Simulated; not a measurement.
Starting geometry of a relaxation: [SnH2(SiH3)]+, start shape: T-shaped, trans H/Si.

```xyz
7

Sn    -0.2473     0.0000    -1.4191
Si    -0.2473     0.0000     1.1266
H     -1.6424     0.0000     1.6206
H      0.4503    -1.2082     1.6206
H      0.4503     1.2082     1.6206
H     -0.2473     0.0000    -3.1502
H      1.4838     0.0000    -1.4191
```
Charge +1, spin multiplicity 1.

Level of theory: PBE-D3(BJ)/def2-TZVP with def2 ECPs, restricted as run.

After 9 energy evaluations the energy has fallen by 77.0 kJ/mol and the intended bonds are there, in a shape that is trigonal planar. The end point (Cs): not proven a minimum (small imaginary modes left: 28i cm⁻¹).

Final distances Sn1–Si2 2.607 Å, Sn1–H6 1.717 Å, Sn1–H7 1.717 Å; angles at Sn1 111, 123, 126°.

Bonds are judged by distance (1.2 times the sum of covalent radii, 1.32 for bridging hydrogen, 1.5 where pieces are held stiffly; atoms across a flat four-ring of two O, N, S or halogen bridges, and doubly bridged s-block atoms, are not joined).

The first relaxation and Hessian took about 50 core-seconds (a rough figure).
